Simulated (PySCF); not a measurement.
Species: 2-(ethylthio)butane, C₆H₁₄S.
Atom-mapped SMILES: `[CH3:1][CH2:2][S:3][C@H:4]([CH3:5])[CH2:6][CH3:7]` (hydrogens: H8, H9, H10 on C1; H11, H12 on C2; H13 on C4; H14, H15, H16 on C5; H17, H18 on C6; H19, H20, H21 on C7)

Geometry (PBE0-D3(BJ)/def2-SVP, Å), atoms numbered from 1 in this order:
```
atom  x, y, z in Å
C1    -2.3447   -1.1402   -0.3638
C2    -2.0161    0.2585   -0.8516
S3    -0.2929    0.4842   -1.3756
C4     0.5530    0.5990    0.2470
C5     0.4454    2.0021    0.8217
C6     2.0039    0.1516    0.0773
C7     2.1744   -1.3238   -0.2425
H8    -3.4070   -1.2158   -0.0794
H9    -2.1411   -1.8853   -1.1468
H10   -1.7458   -1.4121    0.5189
H11   -2.6109    0.5105   -1.7434
H12   -2.2597    1.0199   -0.0925
H13    0.0469   -0.1165    0.9184
H14    0.9104    2.0512    1.8206
H15   -0.6028    2.3205    0.9240
H16    0.9532    2.7271    0.1674
H17    2.4760    0.7707   -0.7068
H18    2.5388    0.3959    1.0118
H19    1.6384   -1.5901   -1.1653
H20    3.2357   -1.5835   -0.3721
H21    1.7730   -1.9530    0.5684
```

Computed with PySCF at CAM-B3LYP/def2-SVPD, non-relativistic, on one gas-phase PBE0-D3(BJ)/def2-SVP geometry that isn't relaxed in the solvent. The solvent is an IEF-PCM continuum (cavity from Bondi-type radii × 1.2), and excitations are vertical TDDFT with non-equilibrium linear response and a frozen core. The model holds no explicit solvent molecules, cavitation or dispersion.

| run | E − E(gas) (kcal/mol) | HOMO (eV) | HOMO–LUMO gap (eV) | dipole (D) | lowest singlet (eV) | static polarisability (au) |
| --- | --- | --- | --- | --- | --- | --- |
| gas | 0.00 | -7.56 | 8.85 | 1.65 | 5.46 | 96.3 |
| P | -3.31 | -7.68 | 9.04 | 2.54 | 5.54 | 132.8 |
| Q | -1.40 | -7.58 | 8.95 | 1.97 | 5.48 | 110.4 |

The runs were made in benzene and methanol. Which run belongs to which solvent?

P = methanol, Q = benzene. The dielectric constants are 2.271 (benzene), 32.61 (methanol), and the energy falls further as ε rises. The optical constants n² used for the excitations are 2.25, 1.77 in the same order. In this model the ground state sees the solvent through ε alone.

How constant is the ratio of the lowering to (ε − 1)/(2ε + 1)?

| solvent | (ε − 1)/(2ε + 1) | E − E(gas) (kcal/mol) | ratio (kcal/mol) | polarisation term (kcal/mol) |
| --- | --- | --- | --- | --- |
| benzene | 0.229 | -1.40 | -6.1 | -1.51 |
| methanol | 0.477 | -3.31 | -6.9 | -4.06 |

The ratio changes by +13.6 % in size from benzene to methanol. The polarisation term is half the interaction of the solute with the induced surface charges.

Rough CPU time on one thread of a shared machine: about 2.1 min. This is the whole response run at CAM-B3LYP/def2-SVPD in methanol, SCF included.

Cost: 3 timed runs behind this (TDDFT CAM-B3LYP/def2-SVPD; inputs of 21 atoms) took 1.9 to 2.1 min of wall time each, on one thread (processor not recorded).
